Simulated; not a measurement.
Values are calculated unless marked as measured or tabulated.
Ionisation of neutral lawrencium, [Rn] 5f14 7s2 7p1, to Lr+, [Rn] 5f14 7s2, under several functionals. Dirac Kohn-Sham, spin-unpolarised, spherical densities, point nucleus; open shells fill j = l - 1/2 first; a radial shooting solver on a logarithmic mesh with Libxc functionals.

PBE: E(Lr) (hartree) -37785.5006; Exc (hartree) -595.3832; IE (eV) 4.704; -e(HOMO) (eV) 2.382; <r> HOMO (bohr) 4.492; IE error (eV) -0.256
exchange-only PBE: E(Lr) (hartree) -37778.8903; Exc (hartree) -588.6984; IE (eV) 4.143; -e(HOMO) (eV) 1.845; <r> HOMO (bohr) 4.781; IE error (eV) -0.817
BLYP: E(Lr) (hartree) -37787.0670; Exc (hartree) -596.9469; IE (eV) 4.606; -e(HOMO) (eV) 2.238; <r> HOMO (bohr) 4.530; IE error (eV) -0.354
SOGGA: E(Lr) (hartree) -37775.8877; Exc (hartree) -585.6855; IE (eV) 4.626; -e(HOMO) (eV) 2.316; <r> HOMO (bohr) 4.467; IE error (eV) -0.334
exchange-only B88: E(Lr) (hartree) -37781.3472; Exc (hartree) -591.1818; IE (eV) 4.110; -e(HOMO) (eV) 1.816; <r> HOMO (bohr) 4.701; IE error (eV) -0.850
LDA (Slater exchange, VWN5 correlation): E(Lr) (hartree) -37767.1434; Exc (hartree) -576.8638; IE (eV) 4.862; -e(HOMO) (eV) 2.495; <r> HOMO (bohr) 4.439; IE error (eV) -0.098
PW91: E(Lr) (hartree) -37788.2450; Exc (hartree) -598.1540; IE (eV) 4.745; -e(HOMO) (eV) 2.413; <r> HOMO (bohr) 4.492; IE error (eV) -0.215

NIST Atomic Spectra Database: 4.96 eV (measured). Closest: LDA (Slater exchange, VWN5 correlation). The Delta-SCF values span 0.75 eV, the total energies 21.10 hartree. The highest occupied level is 7p1/2. Spin polarisation and multiplet splitting are left out, so open shells lie too high by an amount that depends on their filling.

Beside tabulated values, note that spin-unpolarised runs miss the spin-polarisation part of the exchange energy of open shells.

Run times: 14 timed runs behind this needed 0.11 to 0.13 s of wall time each (median 0.12 s), on one thread (processor not recorded).
